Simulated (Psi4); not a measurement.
H5AlClNO2Si, singlet, at a GFN2-xTB geometry (such geometries of metal compounds can be far from the true shape).

Input for Psi4:
```
memory 2 GB

molecule mol {
0 1
Si    1.384494    0.443497    0.205227
Cl    2.846667   -0.918334   -0.092067
N    -0.100952   -0.370275   -0.111791
Al   -1.815339    0.211616   -0.046016
O    -2.943318   -0.912575   -0.441007
O    -2.150494    1.761642    0.384005
H     1.477082    0.894798    1.595233
H     1.615152    1.549254   -0.726829
H    -0.019023   -1.339369   -0.385308
H    -3.784966   -1.309016   -0.607778
H    -2.007942    2.655428    0.653419
}

set {
  basis def2-svpd
  reference rks
}

energy('pbe')
print_variables()
```

Problem. What does this run give for the total energy, dipole moment, number of basis functions, nuclear repulsion energy?

Solution. 
```json
{
  "total_energy": "-1199.401394 Ha",
  "dipole_moment": "2.51 D",
  "number_of_basis_functions": "181",
  "nuclear_repulsion_energy": "414.7536 Eh"
}
```

Problem. Roughly what does it cost on one core?

Solution. about 26 core-seconds (a rough figure).
